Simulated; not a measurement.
Ligand exchange: C5H10 + Nb(OH)3O → C4H8O + Nb(CH3)(OH)2O

Species: C5H10 (1-pentene) `C=CCCC`, singlet; Nb(OH)3O, singlet; C4H8O `C=CCCO`, singlet; Nb(CH3)(OH)2O, singlet. The partners trade CH3 for OH: C–CH3 and Nb–OH bonds give way to C–OH and Nb–CH3.

Shapes, held fixed at every level: PBE0-D4/def2-TZVP. Flexible molecules stand in one conformer, not always the lowest. Programs: an electronic-structure code. Electronic energies: no zero-point or thermal term.

**Question.** Estimate ΔE of this reaction.

**Answer.** The highest level, CCSD(T)/def2-TZVPP, gives ΔE = +180.5 kJ/mol; the levels span +180.5 to +188.6. The column of differences is taken from that level and isn't an error. No measured value is set beside it here. For atoms past krypton def2 sets carry core potentials with scalar relativity. Correlated rows may include outer-core shells of Nb, which these sets cover unevenly. Core time is wall time times threads, on shared x86 and Arm servers, and rough.

| level | kind | ΔE (kJ/mol) | less CCSD(T)/def2-TZVPP | core time (sum over the molecules) |
| --- | --- | --- | --- | --- |
| HF/def2-TZVPP | Hartree–Fock | +188.6 | +8.1 | – |
| r2SCAN-D4/def2-TZVPP | meta-GGA | +183.8 | +3.3 | 65 s |
| B3LYP-D4/def2-TZVPP | global hybrid | +183.4 | +2.9 | 71 s |
| wB97M-V/def2-TZVPP | range-separated hybrid | +181.1 | +0.6 | 2.7 min |
| B2PLYP/def2-TZVPP | double hybrid | +186.4 | +5.9 | 96 s |
| CCSD/def2-TZVPP | coupled cluster or CI | +181.2 | +0.7 | – |
| CCSD(T)/def2-TZVPP | coupled cluster or CI | +180.5 | 0.0 | 72 min |

Timing: 22 timed runs behind this (inputs of 8 to 15 atoms) took 3.4 s to 14 min of wall time each (median 6.8 s), on 4 threads of Arm Neoverse V1 or Arm Neoverse V2. Of these: B3LYP-D4/def2-TZVPP single point (4 runs), 3.4 to 6 s each; CCSD(T)/def2-TZVPP single point (4 runs), 3.3 to 14 min each. The times give a sense of scale, and aren't a controlled comparison. The hosts were shared with other jobs. The program was a development build.
